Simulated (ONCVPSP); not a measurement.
hydrogen: ONCV pseudisation with PBE, scalar-relativistic reference atom.

ONCVPSP 4.0.1 input, shortened (lines: element, Z, core and valence counts, functional; n l f; lmax; l rc ep ncon nbas qcut; lloc lpopt rc5 dvloc0; l nproj debl; icmod fcfact rcfact), PBE, scalar-relativistic:

```
  H 1.00    0    1        4      upf
    1    0    1.00
    1
    0    0.70    0.00    4    7   10.60
    1    0.75    0.15    3    7   12.40
    4    5    0.60    0.00
    0    2    3.10
    1    2    2.90
    0    0.00    0.00
```

All-electron outer shells of the reference configuration (PBE, scalar-relativistic, ld1.x):

```tsv
shell	level (eV)	outermost node (bohr)	outermost maximum (bohr)
1s	-6.49	–	1.03
```

Problem. Does the generator finish with these settings?

Solution. Yes, a potential is produced and its reference levels are reproduced.

Problem. Estimate the cutoffs (Ha) at which the residual kinetic energy of the hardest occupied pseudo-wave falls to 1 and 0.1 mHa per electron.

Solution. 29 Ha and 47 Ha.

Problem. What does a ghost test show?

Solution. No bound ghost flagged; no localised positive-energy state flagged.

The ONCVPSP run behind this took 2.6 s of wall time on one thread (processor not recorded).
